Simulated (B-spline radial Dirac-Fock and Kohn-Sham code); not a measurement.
Level of theory: relaxed Dirac-Fock hole states (ΔSCF) with Breit and QED corrections and a finite nucleus; a radial B-spline solver. Free neutral atoms.

Question: Order these X-ray lines by photon energy, lowest first.
A. Au Lγ4
B. Er Lγ3
C. Bk Lℓ
D. Po Lβ2
E. Yb Lα2
F. Po Lβ3

Answer: E (7368.1 eV), B (9430.1 eV), C (12880.6 eV), D (13336.2 eV), F (13635.6 eV), A (14302.6 eV).

Values without a named source are computed, but for edge energies of neutral atoms, which are taken from tables.
